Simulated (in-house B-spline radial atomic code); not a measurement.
A radial electron density 4πr²n(r) was computed for an atom or ion in its tabulated ground configuration with an all-electron radial atomic-structure program (B-spline basis); method: Dirac-Hartree-Fock, average of configuration. Columns: r (bohr), 4πr²n(r) (electrons per bohr), bar.

```
0.000194    5.015 #
0.000229    6.403 ##
 0.00027    8.102 ##
0.000318    10.17 ##
0.000375    12.72 ###
0.000442    15.81 ####
0.000521    19.54 #####
0.000614    24.04 ######
0.000723    29.39 #######
0.000853    35.81 #########
 0.00101    43.56 ##########
 0.00118    51.85 ############
  0.0014     62.3 ###############
 0.00165     73.7 ##################
 0.00194    86.14 #####################
 0.00229    99.92 ########################
  0.0027    114.3 ###########################
 0.00318    128.6 ###############################
 0.00375    142.4 ##################################
 0.00441    154.3 #####################################
  0.0052    163.6 #######################################
 0.00613    169.2 ########################################
 0.00723    170.2 #########################################
 0.00852    166.7 ########################################
    0.01    159.8 ######################################
  0.0118    151.3 ####################################
   0.014    144.2 ##################################
  0.0164    142.5 ##################################
  0.0194    148.1 ###################################
  0.0229    160.6 ######################################
  0.0269    175.1 ##########################################
  0.0317    184.4 ############################################
  0.0374    180.3 ###########################################
  0.0441    159.2 ######################################
   0.052    125.9 ##############################
  0.0613    93.28 ######################
  0.0722    74.05 ##################
  0.0851    71.32 #################
     0.1    75.64 ##################
   0.118    72.95 #################
   0.139    56.99 ##############
   0.164    33.92 ########
   0.194    14.58 ###
   0.228    4.594 #
   0.269   0.9459 
   0.317   0.1245 
   0.374 0.009443 
   0.441 0.0003867
```

(1) Which atom or ion is it?
A. Lr86+
B. Lr85+
C. Lr87+
D. No86+

Answers

(1) A. The area under the curve, ∫4πr²n dr = ∫r·4πr²n d(ln r) on this logarithmic grid, is 17 electrons, which only this option has. The configuration is [Ne] 3s2 3p5.

A run of the calculation behind this took 0.67 s of wall time on one thread (processor not recorded).
